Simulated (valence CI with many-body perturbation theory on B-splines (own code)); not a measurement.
Results of a calculation; reference values are marked as such.
Sensitivity of CI+MBPT for Cd¹⁷⁺

Method: configuration interaction combined with many-body perturbation theory (CI+MBPT): three valence electrons over a frozen Dirac-Fock core [Ar] 3d10, radial functions for each j: 6 s, 6 p, 5 d, 3 f, 1 g, with the one-electron correlation potential Σ1, the two-electron term Σ2, the three-electron term Σ3, Breit, model QED; selected CI, second order for the rest, scaled by the run's own slope (own B-spline code, finite nucleus).

No measured spectrum was set against this ion. As an estimate, levels hold to about 250 cm⁻¹ or 0.2 % of their energy and the worst to 1 %, as in measured heavy ions of charge 2 to 7; those with d or f electrons hold less well.

The reference run has the lowest level 4s²4p ²P°_1/2 and an ionisation energy of 450.525 eV. Its largest variational space holds 3087 state functions.

Names give the largest LS component (configuration and term), which can be under half, so a name can repeat, a term be missing and a line seem to break the LS rules; names also repeat where a configuration has a term twice. Letters in brackets count levels of one name in rising energy.

Changed runs:
A. scale of Σ2 1 → 1.2
B. size limit of the variational space 10000 → 6000
C. orbitals per symmetry with explicit Σ2 and valence Breit (the others get mean screening factors) 5 → 4
D. logarithmic knot step 0.27 → 1.1 (bad on purpose)

Excitation energies of the reference run in cm⁻¹, and shifts in cm⁻¹:

```tsv
Level	Reference	A	B	C	D
4s²4p ²P°_3/2	68835	+43	0	+1.9	+631
4s4p² ⁴P_1/2	294898	+544	0	+1.0	-9557
4s4p² ⁴P_3/2	334394	+686	0	+2.4	-9047
4s4p² ⁴P_5/2	358123	+573	0	+2.5	-8923
4s4p² ²D_3/2	406230	+80	0	+2.0	-8788
4s4p² ²D_5/2	432944	+351	0	+3.4	-8329
4s4p² ²P_1/2	441063	-936	0	+2.6	-9349
4s4p² ²S_1/2	509480	-605	0	+4.8	-8636
4s4p² ²P_3/2	517440	-1168	0	+3.5	-8662
4s²4d ²D_3/2	637870	-915	0	+4.4	-2697
4s²4d ²D_5/2	649570	-888	0	+5.3	-2637
4p³ ⁴S°_3/2 [a]	733148	-373	0	+1.0	-18566
Ionisation energy (eV)	450.525	-0.040	0	+0.003	-0.072
```

No effect on these energies: B.

Cost: 5 timed runs behind this took 23 to 41 s of wall time each (median 40 s), on one thread of Arm Neoverse N1. The hosts were shared with other jobs, which can slow a run.
